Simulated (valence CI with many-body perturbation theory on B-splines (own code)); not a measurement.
## Which ion has this spectrum?

A relativistic CI+MBPT calculation for an atom or ion with 65 electrons gives these levels (eV):

```csv
J,Parity,E,g
3/2,odd,0.00,1.34
3/2,even,143.03,0.79
3/2,odd,155.80,1.46
5/2,odd,159.79,1.20
1/2,odd,165.14,0.66
5/2,even,176.44,1.20
5/2,even,249.74,1.47
1/2,even,261.26,2.05
3/2,even,262.20,1.19
```

The energies are calculated, and their last digits are not significant.

(1) Which is it?
A. Bh42+
B. Db40+
C. Rf39+
D. Md36+

Answers

(1) C. Rf39+, ground level (5s^2 5p1/2^2 5p3/2) J=3/2.

The calculation behind this took 2.1 min of wall time on one thread of Arm Neoverse V2. The host was shared with other jobs, which can slow a run.
